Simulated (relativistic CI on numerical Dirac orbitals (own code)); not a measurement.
Forbidden lines of Cm13+

Calculated at this level of theory: Dirac-Coulomb-Breit CI, orbitals from a KLI potential per configuration, QED by a radiative potential, unscaled Slater integrals (own radial code, finite nucleus).

Configurations in the expansion (outside the closed core [Xe] 4f14): 5d10 5f 6s2 6p2, 5d10 6s2 6p3, 5d10 5f2 6s2 6p, 5d10 5f 6s 6p3, 5d10 5f 6s2 6p 6d, 5d10 5f3 6s 6p, 5d10 6s 6p4, 5d10 5f2 6s 6p2, 5d10 5f2 6s2 6d, 5d10 6s2 6p2 6d, 5d10 5f 6s 6p2 6d, 5d10 5f 6s2 6p 6f, 5d10 5f2 6s2 7s, 5d10 6s2 6p2 5g, 5d10 5f2 6p3, 5d10 5f 6s2 6p 7s, 5d10 5f2 6s2 5g, 5d10 6s2 6p2 7s, 5d9 5f2 6s2 6p2, 5d10 5f 6s2 6p 6g, 5d10 5f 6s 6p2 6f, 5d10 5f 6s2 6p 7p, 5d10 5f3 6s2, 5d10 5f4 6s, 5d10 5f3 6p2, 5d10 5f4 6p, 5d10 5f3 6p 6d, 5d10 5f 6p4, 5d10 6p5, 5d10 6p4 6d, 5d10 6s 6p3 6d, 5d10 6s2 6p 6d2, 5d10 6s2 6d3, 5d10 6s 6p3 7s, 5d10 6p4 7s. Double excitations out of closed p, d and f shells are left out; levels of such configurations are missing from the list, as are those of other unlisted configurations, and high levels can miss mixing partners. Some configurations lack a partner that the ground configuration has and come out too high, among them 5d10 6s2 6p2 5g, 5d9 5f2 6s2 6p2.

| λ vac (Å) | Lower | Upper | Type | A (s⁻¹) | gf | Branching (%) |
| --- | --- | --- | --- | --- | --- | --- |
| 758.89 | 5d10 5f 6s2 6p2 2F°_5/2 [1] | 5d10 5f2 6s2 6p 2P°_3/2 [25] | M1 | 1.01e+02 | 3.49e-08 | 24.7 |
| 859.94 | 5d10 5f 6s2 6p2 2F°_5/2 [1] | 5d10 5f2 6s2 6p 2F°_5/2 [19] | M1 | 2.12e+02 | 1.41e-07 | 25.2 |
| 874.33 | 5d10 5f 6s2 6p2 2F°_5/2 [1] | 5d10 5f2 6s2 6p 4D°_7/2 [18] | M1 | 1.80e+02 | 1.65e-07 | 29.0 |
| 880.15 | 5d10 5f 6s2 6p2 2F°_5/2 [1] | 5d10 5f2 6s2 6p 4D°_1/2 [17] | E2 | 2.62e+02 | 6.08e-08 | 99.1 |
| 881.17 | 5d10 5f 6s2 6p2 2F°_7/2 [2] | 5d10 5f2 6s2 6p 2D°_5/2 [26] | M1 | 1.08e+02 | 7.57e-08 | 30.8 |
| 887.42 | 5d10 5f 6s2 6p2 2F°_5/2 [1] | 5d10 5f2 6s2 6p 2D°_3/2 [16] | M1 | 1.66e+02 | 7.84e-08 | 38.7 |
| 887.42 | 5d10 5f 6s2 6p2 2F°_5/2 [1] | 5d10 5f2 6s2 6p 2D°_3/2 [16] | E2 | 2.11e+02 | 9.96e-08 | 49.2 |
| 887.47 | 5d10 5f 6s2 6p2 2F°_7/2 [2] | 5d10 5f2 6s2 6p 2P°_3/2 [25] | E2 | 6.15e+01 | 2.91e-08 | 15.0 |
| 941.05 | 5d10 5f 6s2 6p2 2F°_5/2 [1] | 5d10 5f2 6s2 6p 2F°_7/2 [15] | E2 | 3.56e+01 | 3.78e-08 | 10.7 |
| 941.05 | 5d10 5f 6s2 6p2 2F°_5/2 [1] | 5d10 5f2 6s2 6p 2F°_7/2 [15] | M1 | 8.90e+01 | 9.45e-08 | 26.9 |
| 948.07 | 5d10 5f 6s2 6p2 2F°_7/2 [2] | 5d10 5f2 6s2 6p 2H°_11/2 [23] | E2 | 1.08e+02 | 1.74e-07 | 61.0 |
| 958.50 | 5d10 5f 6s2 6p2 2F°_7/2 [2] | 5d10 5f2 6s2 6p 4D°_3/2 [22] | E2 | 2.66e+02 | 1.47e-07 | 72.1 |
| 1014.2 | 5d10 5f 6s2 6p2 2F°_7/2 [2] | 5d10 5f2 6s2 6p 2H°_9/2 [21] | M1 | 8.74e+01 | 1.35e-07 | 25.1 |
| 1028.0 | 5d10 5f 6s2 6p2 2F°_5/2 [1] | 5d10 5f2 6s2 6p 4F°_5/2 [11] | M1 | 1.59e+02 | 1.51e-07 | 78.0 |
| 1028.8 | 5d10 5f 6s2 6p2 2F°_7/2 [2] | 5d10 5f2 6s2 6p 2F°_5/2 [19] | E2 | 1.34e+02 | 1.27e-07 | 15.9 |
| 1028.8 | 5d10 5f 6s2 6p2 2F°_7/2 [2] | 5d10 5f2 6s2 6p 2F°_5/2 [19] | M1 | 3.32e+02 | 3.17e-07 | 39.5 |
| 1049.5 | 5d10 5f 6s2 6p2 2F°_7/2 [2] | 5d10 5f2 6s2 6p 4D°_7/2 [18] | M1 | 3.47e+02 | 4.59e-07 | 56.1 |
| 1062.0 | 5d10 5f 6s2 6p2 2F°_5/2 [1] | 5d10 5f2 6s2 6p 4G°_7/2 [10] | M1 | 3.46e+02 | 4.68e-07 | 94.0 |
| 1090.8 | 5d10 5f 6s2 6p2 2F°_5/2 [1] | 5d10 5f2 6s2 6p 2D°_3/2 [8] | E2 | 1.92e+02 | 1.37e-07 | 91.6 |
| 1147.1 | 5d10 5f 6s2 6p2 2F°_7/2 [2] | 5d10 5f2 6s2 6p 2F°_7/2 [15] | E2 | 9.90e+01 | 1.56e-07 | 29.9 |
| 1160.2 | 5d10 5f 6s2 6p2 2F°_7/2 [2] | 5d10 5f2 6s2 6p 4G°_11/2 [13] | E2 | 2.74e+01 | 6.64e-08 | 42.1 |
| 1173.2 | 5d10 5f 6s2 6p2 2F°_5/2 [1] | 5d10 5f2 6s2 6p 4H°_7/2 [6] | M1 | 8.46e+01 | 1.40e-07 | 36.6 |
| 1173.2 | 5d10 5f 6s2 6p2 2F°_5/2 [1] | 5d10 5f2 6s2 6p 4H°_7/2 [6] | E2 | 1.29e+02 | 2.13e-07 | 55.8 |
| 1178.0 | 5d10 5f 6s2 6p2 2F°_5/2 [1] | 5d10 5f2 6s2 6p 4G°_5/2 [5] | M1 | 3.93e+01 | 4.90e-08 | 36.1 |
| 1178.0 | 5d10 5f 6s2 6p2 2F°_5/2 [1] | 5d10 5f2 6s2 6p 4G°_5/2 [5] | E2 | 5.46e+01 | 6.81e-08 | 50.2 |
| 1226.0 | 5d10 5f 6s2 6p2 2F°_7/2 [2] | 5d10 5f2 6s2 6p 4G°_9/2 [12] | E2 | 5.62e+01 | 1.27e-07 | 39.6 |
| 1878.6 | 5d10 5f2 6s2 6p 4I°_9/2 [3] | 5d10 5f2 6s2 6p 2H°_11/2 [23] | M1 | 1.78e+01 | 1.13e-07 | 10.0 |
| 1998.3 | 5d10 6s2 6p3 2P°_3/2 [4] | 5d10 5f2 6s2 6p 2P°_3/2 [25] | M1 | 8.89e+01 | 2.13e-07 | 21.7 |
| 2603.0 | 5d10 5f2 6s2 6p 4G°_7/2 [10] | 5d10 5f2 6s2 6p 2D°_5/2 [26] | M1 | 5.21e+01 | 3.18e-07 | 14.8 |
| 2832.8 | 5d10 5f2 6s2 6p 4F°_5/2 [11] | 5d10 5f2 6s2 6p 2D°_5/2 [26] | M1 | 5.09e+01 | 3.67e-07 | 14.4 |
| 2987.9 | 5d10 5f2 6s2 6p 4I°_11/2 [7] | 5d10 5f2 6s2 6p 2K°_13/2 [24] | M1 | 1.63e+02 | 3.05e-06 | 84.5 |
| 3066.8 | 5d10 5f2 6s2 6p 4H°_9/2 [9] | 5d10 5f2 6s2 6p 2H°_11/2 [23] | M1 | 3.59e+01 | 6.07e-07 | 20.3 |
| 3185.2 | 5d10 5f2 6s2 6p 4G°_5/2 [5] | 5d10 5f2 6s2 6p 2F°_5/2 [19] | M1 | 9.60e+01 | 8.76e-07 | 11.4 |
| 3410.9 | 5d10 5f2 6s2 6p 4I°_9/2 [3] | 5d10 5f2 6s2 6p 4G°_9/2 [12] | M1 | 3.92e+01 | 6.84e-07 | 27.6 |
| 3885.9 | 5d10 5f2 6s2 6p 4H°_9/2 [9] | 5d10 5f2 6s2 6p 2H°_9/2 [21] | M1 | 6.76e+01 | 1.53e-06 | 19.4 |
| 4248.8 | 5d10 5f2 6s2 6p 4G°_7/2 [10] | 5d10 5f2 6s2 6p 2H°_9/2 [21] | M1 | 1.10e+02 | 2.96e-06 | 31.4 |
| 4678.8 | 5d10 5f2 6s2 6p 4G°_5/2 [5] | 5d10 5f2 6s2 6p 2F°_7/2 [15] | M1 | 7.98e+01 | 2.09e-06 | 24.1 |
| 4848.9 | 5d10 5f2 6s2 6p 4I°_9/2 [3] | 5d10 5f2 6s2 6p 4H°_9/2 [9] | M1 | 2.54e+01 | 8.96e-07 | 64.9 |
| 5055.5 | 5d10 5f2 6s2 6p 4I°_9/2 [3] | 5d10 5f2 6s2 6p 4I°_11/2 [7] | M1 | 1.77e+02 | 8.16e-06 | 99.2 |
| 5238.2 | 5d10 5f 6s2 6p2 2F°_5/2 [1] | 5d10 5f 6s2 6p2 2F°_7/2 [2] | M1 | 8.84e+01 | 2.91e-06 | 100.0 |
| 5440.8 | 5d10 5f2 6s2 6p 2I°_13/2 [14] | 5d10 5f2 6s2 6p 2K°_13/2 [24] | M1 | 2.91e+01 | 1.81e-06 | 15.1 |
| 5848.9 | 5d10 5f2 6s2 6p 4F°_5/2 [11] | 5d10 5f2 6s2 6p 4D°_7/2 [18] | M1 | 5.39e+01 | 2.21e-06 | 8.7 |
| 6485.2 | 5d10 5f2 6s2 6p 4H°_7/2 [6] | 5d10 5f2 6s2 6p 4G°_9/2 [12] | M1 | 3.64e+01 | 2.30e-06 | 25.7 |
| 6627.4 | 5d10 5f2 6s2 6p 4I°_11/2 [7] | 5d10 5f2 6s2 6p 2I°_13/2 [14] | M1 | 7.15e+01 | 6.59e-06 | 100.0 |
| 7505.2 | 5d10 5f2 6s2 6p 4H°_9/2 [9] | 5d10 5f2 6s2 6p 4G°_11/2 [13] | M1 | 2.62e+01 | 2.65e-06 | 40.2 |

Terms are leading LS components. Brackets give the number of a level in order of energy, since labels repeat. The list gives strong lines, with weight on those to low levels, among the lowest 400 of 8743 levels, so that lines to higher ones, which can be the strongest, are missing. Levels whose partners in the same complex of configurations lie outside the list can be far off, and so can their lines. Rates are taken at the computed energies, electric ones in the length gauge.

At this charge transitions that keep the count of f electrons are usually good to a few per cent. Terms inside the open d or f shell come out 10 to 20 % too wide with unscaled integrals. Levels and lines within the n = 5 or 6 shells can be off by up to 10 % or somewhat more, and those that change n by about 2 %, since core polarisation is missing. Levels that differ in their count of f electrons can be misplaced by several ten thousand cm⁻¹, since the correlation energy of f electrons is missing or only estimated; rates across such gaps can be off by orders of magnitude.

LS names give the leading component of a level, which can be under half, so a name can repeat, a term be missing and a line seem to break the LS rules.

The run behind this took 15 s (wall time) on one thread of Arm Neoverse V1. The host was shared, so the time is rough.
